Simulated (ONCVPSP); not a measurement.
# Scattering properties, ONCV potential for thorium

ONCVPSP 4.0.1 input, shortened (lines: element, Z, core and valence counts, functional; n l f; lmax; l rc ep ncon nbas qcut; lloc lpopt rc5 dvloc0; l nproj debl; icmod fcfact rcfact), PBE, scalar-relativistic:

```
  Th 90.00   13    3        4      upf
    1    0    2.00
    2    0    2.00
    2    1    6.00
    3    0    2.00
    3    1    6.00
    3    2   10.00
    4    0    2.00
    4    1    6.00
    4    2   10.00
    4    3   14.00
    5    0    2.00
    5    1    6.00
    5    2   10.00
    6    0    2.00
    6    1    6.00
    6    2    1.00
    3
    0    2.10    0.00    4    7    4.80
    1    2.10    0.00    4    7    3.20
    2    4.00    0.00    4    8    3.60
    3    3.55    0.07    4    7    3.10
    0    5    2.10    0.00
    0    0    3.70
    1    1    3.80
    2    3    2.80
    3    3    3.70
    2    0.35    1.05
```

In the d channel the program set the typed energies aside and used -0.841, 0.050, 2.850 Ha. In the f channel the program set the typed energies aside and used -0.951, 0.050, 3.750 Ha.

The phase is arctan(r·R′/R) of the radial function R(r), unwrapped; energies in Ha, scanned from -4 to 5 Ha. A pole is an energy at which the radial function vanishes at the test radius. The pseudo phase is shifted by a multiple of π to meet the all-electron one at the reference energy, and phase errors are pseudo minus all-electron; the curves can meet again beyond the range given. Levels narrower than the energy grid can be missing from the lists of poles.

Q: For each channel, where are the poles, and over which energies does the pseudopotential scatter like the atom?

A:

```tsv
channel	radius (bohr)	reference energy (Ha)	poles, all-electron	poles, pseudo	unbroken range about the reference energy with phases within 0.05 rad	phase error 1 Ha above the reference energy (rad)
s	2.13	-2.51	-1.92, 4.74	-1.94, 2.88	below -1.0	-0.018
p	2.13	-1.66	-0.52	-0.62, 4.36	below 0.0	-0.016
d	4.06	-0.84	-0.75, 0.75, 3.06	-0.75, 0.75, 3.06	below 4.1	+0.000
f	3.60	-0.95	-0.93, 0.52, 2.77	-0.93, 0.99, 4.35	-1.0 to -0.9	+0.000
```

Note: ghosts flagged at negative energy: f at -312.8 eV; GHOST(+) flagged for f at 314.1 eV, f at 475.8 eV. A true bound ghost makes a file unfit for plane-wave use.

Phases in the f channel:

| E (Ha) | all-electron | pseudo |
| --- | --- | --- |
| -3.98 | 1.453 | 1.484 |
| -3.74 | 1.448 | 1.481 |
| -3.50 | 1.442 | 1.477 |
| -3.26 | 1.436 | 1.473 |
| -3.02 | 1.429 | 1.469 |
| -2.78 | 1.421 | 1.464 |
| -2.54 | 1.410 | 1.458 |
| -2.30 | 1.398 | 1.451 |
| -2.06 | 1.382 | 1.441 |
| -1.82 | 1.361 | 1.429 |
| -1.58 | 1.332 | 1.412 |
| -1.34 | 1.283 | 1.383 |
| -1.10 | 1.148 | 1.304 |
| -0.86 | -1.806 | -1.713 |
| -0.62 | -2.088 | -1.875 |
| -0.38 | -2.802 | -2.264 |
| -0.14 | -4.116 | -4.016 |
| 0.10 | -4.501 | -4.499 |
| 0.34 | -4.645 | -4.616 |
| 0.58 | -4.734 | -4.668 |
| 0.82 | -4.819 | -4.697 |
| 1.06 | -4.952 | -4.718 |
| 1.30 | -5.395 | -4.733 |
| 1.54 | -7.160 | -4.745 |
| 1.78 | -7.600 | -4.755 |
| 2.02 | -7.720 | -4.764 |
| 2.26 | -7.779 | -4.772 |
| 2.50 | -7.819 | -4.781 |
| 2.74 | -7.850 | -4.791 |
| 2.98 | -7.880 | -4.802 |
| 3.22 | -7.913 | -4.816 |
| 3.46 | -7.957 | -4.839 |
| 3.70 | -8.032 | -4.892 |
| 3.94 | -8.233 | -5.330 |
| 4.18 | -9.583 | -7.772 |
| 4.42 | -10.654 | -7.869 |
| 4.66 | -10.823 | -7.901 |
| 4.90 | -10.889 | -7.919 |

Timing: the ONCVPSP run behind this needed 6.8 s of wall time on one thread (processor not recorded).
